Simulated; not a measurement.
(CuOtBu)3 ring (C12H27Cu3O3). Charge 0, multiplicity 1. Geometry PBE-D4/def2-SVP; atoms count from 1.

```xyz
45

Cu   -0.928   -0.893    0.673
O    -1.798    0.770    1.042
C    -3.028    1.119    0.389
C    -4.087    0.103    0.838
C    -3.393    2.539    0.844
C    -2.850    1.074   -1.136
Cu   -0.119    1.426    0.402
O     1.671    1.407   -0.271
C     2.736    2.046    0.452
C     2.498    3.560    0.366
C     2.734    1.581    1.916
C     4.049    1.651   -0.237
Cu    1.380   -0.476   -0.100
O     0.494   -2.120    0.307
C     0.350   -3.157   -0.676
C    -0.485   -4.273   -0.034
C     1.759   -3.651   -1.029
C    -0.358   -2.606   -1.923
H    -3.776   -0.918    0.531
H    -4.184    0.114    1.942
H    -5.080    0.315    0.393
H    -4.348    2.882    0.397
H    -3.485    2.575    1.948
H    -2.592    3.245    0.543
H    -2.053    1.784   -1.445
H    -3.782    1.342   -1.676
H    -2.541    0.056   -1.457
H     2.462    3.882   -0.694
H     3.292    4.133    0.885
H     1.522    3.810    0.835
H     2.867    0.479    1.964
H     1.761    1.829    2.393
H     3.543    2.055    2.508
H     4.928    2.118    0.251
H     4.030    1.957   -1.302
H     4.173    0.548   -0.199
H    -0.635   -5.126   -0.727
H    -1.480   -3.877    0.255
H     0.015   -4.644    0.883
H     2.278   -4.006   -0.117
H     1.734   -4.477   -1.768
H     2.351   -2.815   -1.458
H    -1.367   -2.230   -1.648
H     0.220   -1.757   -2.347
H    -0.478   -3.376   -2.713
```

Single mean-field runs in def2-TZVP are fitted with def2-universal-jkfit.

(1) Estimate the Mulliken populations of the heavy atoms from the PBE0/def2-TZVP orbitals of the program.

(2) And the Mayer bond orders between heavy atoms (over 0.3)?

Results:

(1) 
| atom | charge (e) | d electrons |
| --- | --- | --- |
| Cu1 | 0.26 | 9.80 |
| O2 | -0.55 | – |
| C3 | 0.31 | – |
| C4 | -0.35 | – |
| C5 | -0.37 | – |
| C6 | -0.36 | – |
| Cu7 | 0.23 | 9.79 |
| O8 | -0.55 | – |
| C9 | 0.33 | – |
| C10 | -0.37 | – |
| C11 | -0.36 | – |
| C12 | -0.37 | – |
| Cu13 | 0.23 | 9.79 |
| O14 | -0.55 | – |
| C15 | 0.33 | – |
| C16 | -0.36 | – |
| C17 | -0.37 | – |
| C18 | -0.37 | – |
Mulliken values depend strongly on the basis.

(2) Cu1–O2 0.55 (1.91 Å); Cu1–O14 0.55 (1.91 Å); O2–Cu7 0.56 (1.91 Å); Cu7–O8 0.56 (1.91 Å); O8–Cu13 0.56 (1.91 Å); Cu13–O14 0.56 (1.91 Å); O2–C3 0.77 (1.44 Å); C3–C4 0.98 (1.53 Å); C3–C5 0.98 (1.53 Å); C3–C6 0.99 (1.54 Å); O8–C9 0.74 (1.44 Å); C9–C10 0.98 (1.53 Å); C9–C11 0.99 (1.54 Å); C9–C12 0.98 (1.53 Å); O14–C15 0.77 (1.44 Å); C15–C16 0.98 (1.53 Å); C15–C17 0.98 (1.53 Å); C15–C18 0.98 (1.54 Å).
